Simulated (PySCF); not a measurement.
C8H12F2O.
Numbering: `[F:1][CH:2]([F:3])[O:4][C@@H:5]1[CH2:6][CH:7]=[CH:8][CH2:9][CH2:10][CH2:11]1` (hydrogens: H12 on C2; H13 on C5; H14, H15 on C6; H16 on C7; H17 on C8; H18, H19 on C9; H20, H21 on C10; H22, H23 on C11)

Computed by this run: PBE0-D3(BJ)/def2-SVP geometry optimisation, gas phase in PySCF 2.14.0; density fitting, grid level 1; the optimiser is geomeTRIC in internal coordinates, started from a GFN2-xTB structure.

Step 3: E = -15943.7398 eV
```
atom  x, y, z in Å  |  force x, y, z in eV/Å
F1      2.8790    2.1655   -0.4015   -0.021   0.024  -0.008
C2      3.0231    0.8201   -0.3170    0.001  -0.035   0.029
F3      4.1527    0.5137   -0.9600    0.009  -0.019  -0.021
O4      2.0087    0.1735   -0.9199    0.040   0.054  -0.008
C5      0.8476   -0.1062   -0.1373   -0.032  -0.018   0.002
C6      0.1595   -1.2742   -0.8375   -0.004   0.012   0.019
C7     -0.8775   -1.9763   -0.0082    0.002   0.034  -0.003
C8     -1.9737   -1.3953    0.4902    0.003   0.001   0.012
C9     -2.3241    0.0556    0.3126    0.034  -0.007   0.001
C10    -1.2641    1.0220    0.8485    0.005  -0.010  -0.021
C11    -0.0080    1.1489   -0.0059   -0.009  -0.021   0.009
H12     3.1230    0.5605    0.7563   -0.004   0.003  -0.016
H13     1.1740   -0.4397    0.8681    0.002  -0.001   0.007
H14     0.9465   -1.9784   -1.1400    0.011  -0.008   0.011
H15    -0.2876   -0.8915   -1.7730   -0.001  -0.006  -0.013
H16    -0.7143   -3.0395    0.1943   -0.005  -0.011  -0.009
H17    -2.6608   -2.0110    1.0799   -0.013  -0.008   0.000
H18    -2.4836    0.2681   -0.7616   -0.013   0.007  -0.006
H19    -3.2852    0.2634    0.8051    0.001  -0.009   0.019
H20    -1.7096    2.0262    0.9331   -0.005   0.009  -0.012
H21    -0.9909    0.7219    1.8747   -0.002   0.006   0.012
H22    -0.2781    1.4688   -1.0274   -0.009   0.006  -0.009
H23     0.6203    1.9543    0.4032    0.009  -0.002   0.003
```

Step 4: E = -15943.7409 eV
```
atom  x, y, z in Å  |  force x, y, z in eV/Å
F1      2.8843    2.1628   -0.3830    0.023   0.009   0.013
C2      3.0259    0.8155   -0.3128    0.040   0.001  -0.011
F3      4.1517    0.5103   -0.9655   -0.009   0.020   0.028
O4      2.0088    0.1827   -0.9205   -0.064  -0.036  -0.018
C5      0.8463   -0.1022   -0.1396   -0.005   0.003  -0.018
C6      0.1633   -1.2728   -0.8386   -0.009   0.006   0.023
C7     -0.8767   -1.9728   -0.0109    0.009  -0.028   0.007
C8     -1.9730   -1.3965    0.4927    0.028   0.036  -0.020
C9     -2.3258    0.0541    0.3182    0.003  -0.004   0.024
C10    -1.2657    1.0247    0.8452    0.001   0.000  -0.018
C11    -0.0116    1.1507   -0.0118   -0.007  -0.001   0.017
H12     3.1272    0.5427    0.7571    0.012   0.014  -0.018
H13     1.1723   -0.4332    0.8667    0.002  -0.001   0.005
H14     0.9530   -1.9780   -1.1322    0.002  -0.009   0.009
H15    -0.2788   -0.8968   -1.7792   -0.001   0.002  -0.010
H16    -0.7154   -3.0373    0.1859   -0.001  -0.014  -0.006
H17    -2.6592   -2.0161    1.0797   -0.004  -0.003  -0.007
H18    -2.4976    0.2666   -0.7540   -0.009   0.004  -0.007
H19    -3.2825    0.2586    0.8208   -0.002   0.000   0.012
H20    -1.7136    2.0284    0.9241   -0.003   0.005  -0.008
H21    -0.9898    0.7323    1.8729   -0.002   0.001   0.011
H22    -0.2831    1.4691   -1.0335   -0.008  -0.003  -0.009
H23     0.6171    1.9573    0.3950    0.001  -0.001   0.001
```

Step 5: E = -15943.7418 eV
```
atom  x, y, z in Å  |  force x, y, z in eV/Å
F1      2.8966    2.1585   -0.3505    0.036  -0.013   0.016
C2      3.0296    0.8080   -0.3085    0.090   0.048  -0.016
F3      4.1505    0.5081   -0.9739   -0.043   0.037   0.051
O4      2.0058    0.1960   -0.9223   -0.119  -0.094  -0.036
C5      0.8426   -0.0960   -0.1426    0.031   0.018  -0.025
C6      0.1689   -1.2736   -0.8382    0.028  -0.034   0.007
C7     -0.8730   -1.9752   -0.0144    0.010   0.052  -0.017
C8     -1.9664   -1.3951    0.4910   -0.036  -0.036   0.024
C9     -2.3285    0.0544    0.3275    0.012  -0.012   0.011
C10    -1.2694    1.0312    0.8413    0.002   0.018  -0.007
C11    -0.0191    1.1542   -0.0204    0.003   0.021   0.016
H12     3.1361    0.5146    0.7550    0.012   0.007  -0.007
H13     1.1693   -0.4218    0.8651   -0.002   0.002   0.002
H14     0.9640   -1.9785   -1.1184    0.004   0.004  -0.004
H15    -0.2664   -0.9081   -1.7864    0.000   0.003  -0.001
H16    -0.7175   -3.0425    0.1741   -0.005   0.008  -0.001
H17    -2.6538   -2.0194    1.0718   -0.009  -0.002  -0.002
H18    -2.5200    0.2693   -0.7411   -0.003   0.002  -0.005
H19    -3.2784    0.2510    0.8467    0.004  -0.008   0.003
H20    -1.7211    2.0341    0.9119    0.003  -0.001  -0.003
H21    -0.9888    0.7501    1.8711   -0.005  -0.004   0.003
H22    -0.2941    1.4680   -1.0429   -0.005  -0.014  -0.003
H23     0.6104    1.9631    0.3809   -0.005  -0.001  -0.006
```

Question: Estimate the geometry and energy of step 6. (The exact step hangs on the optimiser's Hessian estimate; all steps are aligned on step 5, rigid shifts and turns removed.)

Answer: E = -15943.7427 eV, largest force 0.114 eV/Å
```
atom  x, y, z in Å  |  force x, y, z in eV/Å
F1      2.9033    2.1545   -0.3189    0.014  -0.011   0.009
C2      3.0317    0.8028   -0.3040    0.096   0.061  -0.001
F3      4.1510    0.5143   -0.9765   -0.052   0.016   0.032
O4      2.0039    0.2041   -0.9255   -0.064  -0.076  -0.031
C5      0.8414   -0.0920   -0.1469    0.033   0.027  -0.017
C6      0.1740   -1.2746   -0.8388    0.009  -0.016   0.009
C7     -0.8725   -1.9725   -0.0177    0.006   0.004  -0.005
C8     -1.9655   -1.3959    0.4928   -0.009  -0.006   0.000
C9     -2.3305    0.0537    0.3367   -0.004  -0.003   0.009
C10    -1.2702    1.0357    0.8377    0.001   0.012  -0.001
C11    -0.0236    1.1560   -0.0296   -0.007   0.020   0.013
H12     3.1416    0.4907    0.7535    0.000  -0.007   0.000
H13     1.1687   -0.4125    0.8624   -0.007  -0.002   0.001
H14     0.9716   -1.9806   -1.1094   -0.001   0.005  -0.002
H15    -0.2555   -0.9159   -1.7924    0.001   0.002   0.002
H16    -0.7213   -3.0417    0.1639   -0.002   0.003   0.000
H17    -2.6535   -2.0248    1.0683    0.000   0.000  -0.006
H18    -2.5371    0.2695   -0.7291   -0.002  -0.001  -0.001
H19    -3.2742    0.2464    0.8686    0.003  -0.001  -0.002
H20    -1.7242    2.0381    0.9015    0.002  -0.004   0.002
H21    -0.9851    0.7640    1.8690   -0.002  -0.005  -0.003
H22    -0.3031    1.4627   -1.0532   -0.005  -0.014  -0.001
H23     0.6063    1.9682    0.3646   -0.011  -0.003  -0.009
```

The energy changes by -0.0009 eV. The first-order estimate −F·Δx gives -0.0012 eV and the mean of the old and new forces, exact on a quadratic surface, -0.0009 eV. The step makes an angle of 86° with the force vector and moves no atom by more than 0.033 Å.

What follows is the cost of the whole optimisation. On one thread, Intel Xeon Platinum 8488C (x86_64) (shared host), this took 11 min wall and 0.98 GiB of memory at its peak.
